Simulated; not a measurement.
Someone proposes this structure and relaxes it. C4H6S (intended: SMILES CC1=C[C@H]1S), unrefined distance-geometry conformer 1.

```xyz
11

C     -1.7207    -0.4341     0.1859
C     -0.2379    -0.4016     0.1366
C      0.8973    -1.0694     0.0067
C      0.9942     0.4128     0.2003
S      1.6573     1.2642    -1.2242
H     -2.1149    -1.4518     0.0479
H     -2.1193     0.2813    -0.5769
H     -2.0744    -0.0435     1.1698
H      1.4936    -1.9855    -0.1367
H      1.2744     0.8229     1.1848
H      1.9504     2.6048    -0.9941
```
Charge 0, spin multiplicity 1.

Where does a relaxation with PBE-D3(BJ)/def2-TZVP, restricted take it?

After 13 energy evaluations the energy has fallen by 7.40 kcal/mol and the intended bonds are there. The end point (C1): minimum.

Final geometry:
```xyz
11

C     -1.6234    -0.3164     0.1453
C     -0.1620    -0.4633     0.1570
C      0.9385    -1.1569     0.0696
C      1.1160     0.3182     0.2139
S      1.6868     1.2873    -1.2318
H     -2.1324    -1.2804     0.0124
H     -1.9182     0.3570    -0.6754
H     -1.9750     0.1475     1.0804
H      1.4516    -2.1019    -0.0714
H      1.4833     0.7431     1.1564
H      1.1347     2.4658    -0.8563
```

Another start of this set ends 25.0 kcal/mol lower at this level (C=C/C=C/S; C1). Bonds are judged by distance (1.2 times the sum of covalent radii, 1.32 for bridging hydrogen, 1.5 where pieces are held stiffly; atoms across a flat four-ring of two O, N, S or halogen bridges, and doubly bridged s-block atoms, are not joined).
